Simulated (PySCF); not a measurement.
Cartesian coordinates in Å; atom numbers follow the order of the lines, from 1:
```xyz
14

Ga    1.399    2.329   -0.008
H     2.292    2.692    1.234
H     1.289    3.280   -1.255
C     0.396    0.653   -0.002
C     0.464   -0.229    1.092
C    -0.254   -1.423    1.102
C    -1.058   -1.759    0.013
C    -1.141   -0.901   -1.084
C    -0.420    0.292   -1.088
H     1.091    0.022    1.954
H    -0.189   -2.095    1.962
H    -1.622   -2.695    0.018
H    -1.770   -1.164   -1.938
H    -0.495    0.955   -1.956
```

Geometry: PBE0-D3(BJ)/def2-SVP; GIAO absolute shieldings from PySCF 2.14, gas phase, non-relativistic, averaged over equivalent atoms.

At B3LYP/pcSseg-1 (pcSseg-2 on Ga) (200 basis functions, 50 s wall time on 1 thread of an Arm Neoverse N1, shared host):
```tsv
atoms	σ (ppm)
Ga1	1133.8
H10/H14	23.47
H12	23.89
H11/H13	23.94
H2/H3	24.98
C4	23.4
C5/C9	34.2
C7	41.3
C6/C8	45.3
```

Estimate the result of repeating the calculation with PBE/pcSseg-1 (pcSseg-2 on Ga).

## Answers


```csv
atoms,σ at PBE/pcSseg-1 (pcSseg-2 on Ga),change
Ga1,1080.8,-53.0
H10/H14,23.24,-0.23
H12,23.69,-0.20
H11/H13,23.71,-0.23
H2/H3,24.51,-0.47
C4,27.5,+4.1
C5/C9,38.3,+4.1
C7,45.1,+3.8
C6/C8,48.6,+3.3
```

The largest change is at Ga1 (Ga bonded to C, 2 H). Cost: 200 basis functions, 64 s wall time on 1 thread of an Arm Neoverse N1, shared host. The order of the carbon signals is the same at both levels.

Relativistic effects, spin–orbit coupling among them, are left out; they matter for Ga and for the light atoms bonded to it.
